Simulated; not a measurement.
Ionisation ladder of protactinium, from Pa44+ to Pa65+. Each ion is in the ground configuration listed by NIST, and IE = E(next ion) - E(this ion). Method: scalar-relativistic Kohn-Sham, PBE, spin-unpolarised, spherical densities, point nucleus; computed with a radial shooting solver on a logarithmic mesh with Libxc functionals.

species      configuration  IE, Delta-SCF (eV)  <r> HOMO (bohr)  IE, NIST (eV)       kind  error (eV)
Pa44+        [Kr] 4d10 4f1              2121.2            0.302           2130     theory        -8.8
Pa45+            [Kr] 4d10              2506.9            0.324           2483     theory       +23.9
Pa46+             [Kr] 4d9              2577.7            0.322           2550     theory       +27.7
Pa47+             [Kr] 4d8              2649.1            0.320           2620     theory       +29.1
Pa48+             [Kr] 4d7              2721.0            0.318           2696     theory       +25.0
Pa49+             [Kr] 4d6              2793.5            0.316           2766     theory       +27.5
Pa50+             [Kr] 4d5              2866.5            0.314           2837     theory       +29.5
Pa51+             [Kr] 4d4              2940.1            0.313           2968     theory       -27.9
Pa52+             [Kr] 4d3              3014.2            0.311           3040     theory       -25.8
Pa53+             [Kr] 4d2              3088.9            0.309           3119     theory       -30.1
Pa54+             [Kr] 4d1              3164.0            0.307           3193     theory       -29.0
Pa55+                 [Kr]              3569.7            0.309           3488     theory       +81.7
Pa56+    [Ar] 3d10 4s2 4p5              3644.6            0.308           3558     theory       +86.6
Pa57+    [Ar] 3d10 4s2 4p4              3719.7            0.307           3637     theory       +82.7
Pa58+    [Ar] 3d10 4s2 4p3              3795.0            0.305           3709     theory       +86.0
Pa59+    [Ar] 3d10 4s2 4p2              3870.3            0.304           4077     theory      -206.7
Pa60+    [Ar] 3d10 4s2 4p1              3945.8            0.303           4161     theory      -215.2
Pa61+        [Ar] 3d10 4s2              4397.2            0.290           4370     theory       +27.2
Pa62+        [Ar] 3d10 4s1              4476.7            0.289           4454  semi-emp.       +22.7
Pa63+            [Ar] 3d10              7260.0            0.135           7181     theory       +79.0
Pa64+             [Ar] 3d9              7430.9            0.135           7341     theory       +89.9
Pa65+             [Ar] 3d8              7603.2            0.134           7510     theory       +93.2

Reference values: NIST Atomic Spectra Database (exp. = measured, semi-emp. = semi-empirical, theory = theoretical value adopted there). The ionisation energy per charge of the ion left behind rises most, in proportion, at Pa63+ ([Ar] 3d10), from 71.058 to 113.44 eV. Spin polarisation and multiplet splitting are left out, so open shells lie too high by an amount that depends on their filling. Spin-orbit splitting is averaged out at the scalar-relativistic level.

Beside tabulated values, note that spin-unpolarised runs miss the spin-polarisation part of the exchange energy of open shells, and scalar-relativistic runs lack spin-orbit coupling.

Timing: 23 timed runs behind this took 0.08 to 0.13 s of wall time each (median 0.11 s), on one thread (processor not recorded).
